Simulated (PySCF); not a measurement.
## How methods differ on the excitation energy of At

At [Xe] 4f14 5d10 6s2 6p5 (2P) → At [Xe] 4f14 5d10 6s1 6p6 (2S), as a difference of total energies. Calculation: PySCF 2.14, in aug-cc-pVTZ-DK3; scalar relativity by spin-free X2C-1e. Correlated levels: valence: [Xe] 4f14 5d10 frozen. The calculations carry no spin-orbit coupling.

```json
{"method": "UHF", "excitation energy (eV)": "14.691"}
{"method": "LDA", "excitation energy (eV)": "12.654"}
{"method": "PBE", "excitation energy (eV)": "12.624"}
{"method": "PBE0", "excitation energy (eV)": "13.165"}
{"method": "r2SCAN", "excitation energy (eV)": "13.006"}
{"method": "M06", "excitation energy (eV)": "12.537"}
{"method": "r2SCAN0", "excitation energy (eV)": "13.440"}
{"method": "MP2 (valence)", "excitation energy (eV)": "13.045"}
{"method": "SCS-MP2 (valence)", "excitation energy (eV)": "12.834"}
```

How much does correlation contribute at MP2 (valence)?

13.045 − (14.691) = -1.646 eV, measured against UHF.

A first-order spin-orbit estimate (lowest level to lowest level, LS coupling) adds 0.846 eV.

The upper state lies above the first ionisation limit, where it may autoionise and the basis confines it.
